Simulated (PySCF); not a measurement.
# How methods differ on the ionisation energy of Db⁷⁵⁺

Db⁷⁵⁺ [Ar] 3d10 4s2 (1S) → Db⁷⁶⁺ [Ar] 3d10 4s1 (2S), as a difference of total energies. Computed with PySCF 2.14 in an uncontracted even-tempered set (17 s from 15 bohr⁻², ratio 2.5; 14 p from 19 bohr⁻², ratio 2.5; 7 d from 34 bohr⁻², ratio 2.5; 4 f from 83 bohr⁻², ratio 2.7; 4 g from 120 bohr⁻², ratio 2.7), with scalar relativity by spin-free X2C-1e. Correlated levels: outer shells: [Ne] frozen; virtual orbitals above 40 to 60 times the deepest correlated orbital energy dropped. The calculations carry no spin-orbit coupling.

```csv
method,ionisation energy (eV)
UHF,6647.5
LDA,6660.2
PBE,6662.9
PBE0,6659.3
r2SCAN,6652.8
r2SCANh,6652.5
B2PLYP,6655.7
MP2 (outer shells),6650.5
SCS-MP2 (outer shells),6650.3
```

Q: How much does correlation contribute at MP2 (outer shells)?

A: 6650.5 − (6647.5) = 3.0 eV, measured against UHF.

Breit and QED terms and the two-electron picture change are absent.

For comparison: 6650 ± 100 eV (theoretical estimate listed by NIST; NIST Atomic Spectra Database, ionization energies).
